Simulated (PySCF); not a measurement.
Isomers of C5H16Si2, mass 132.079 u with the commonest isotopes. Method: PBE0-D3(BJ)/def2-SVP geometry optimisation, gas phase in PySCF 2.14.0. One conformer each, none proved a minimum here; rigid rotors.

Question: Order these by rotational constant A, largest first.
A. `CC(C)(C)C([SiH3])[SiH3]`
B. SiHMe2(SiMe3), `[H][Si](C)(C)[Si](C)(C)C`
C. `[CH3:1][CH2:2][CH2:3][CH2:4][CH2:5][SiH2:6][SiH3:7]` with C1–C2–C3–C4 180°, C2–C3–C4–C5 180°, C3–C4–C5–Si6 180°, C4–C5–Si6–Si7 -56°

Answer: C (3481 MHz), B (1991 MHz), A (1854 MHz).

Question: Order these by out-of-plane moment Σ m c² = (Ia + Ib − Ic)/2, smallest first.
A. `[CH3:1][CH2:2][CH2:3][CH2:4][CH2:5][SiH2:6][SiH3:7]` with C1–C2–C3–C4 180°, C2–C3–C4–C5 180°, C3–C4–C5–Si6 180°, C4–C5–Si6–Si7 -56°
B. SiHMe2(SiMe3) (`[H][Si](C)(C)[Si](C)(C)C`)
C. `C(C)(C)(C)C([SiH3])[SiH3]`

Answer: A (22.82 u·Å²), C (62.81 u·Å²), B (93.16 u·Å²).

Question: Order these by rotational constant C, largest first.
A. `CC(C)(C)C([SiH3])[SiH3]`
B. SiHMe2(SiMe3) (`[H][Si](C)(C)[Si](C)(C)C`)
C. `[CH3:1][CH2:2][CH2:3][CH2:4][CH2:5][SiH2:6][SiH3:7]` with C1–C2–C3–C4 180°, C2–C3–C4–C5 180°, C3–C4–C5–Si6 180°, C4–C5–Si6–Si7 -56°

Answer: A (1036 MHz), B (990.8 MHz), C (488.2 MHz).

```tsv
SMILES	point group	Ia (u·Å²)	Ib (u·Å²)	Ic (u·Å²)	κ	μa (D)	μb (D)	μc (D)
CCCCC[SiH2][SiH3]	C1	145.19	935.63	1035.17	-0.97	1.04	0.34	0.16
CC(C)(C)C([SiH3])[SiH3]	C1	272.63	340.64	487.66	0.09	1.26	0.07	0.32
[H][Si](C)(C)[Si](C)(C)C	C1	253.80	442.61	510.10	-0.70	0.23	0.01	0.58
```

Timing: 3 timed runs behind this (PBE0-D3(BJ)/def2-SVP geometry optimisation; inputs of 23 atoms) took 99 s to 5.5 min of wall time each, on 1 to 2 threads of various Arm Neoverse and Intel Xeon processors. The hosts were shared, so the times are rough.
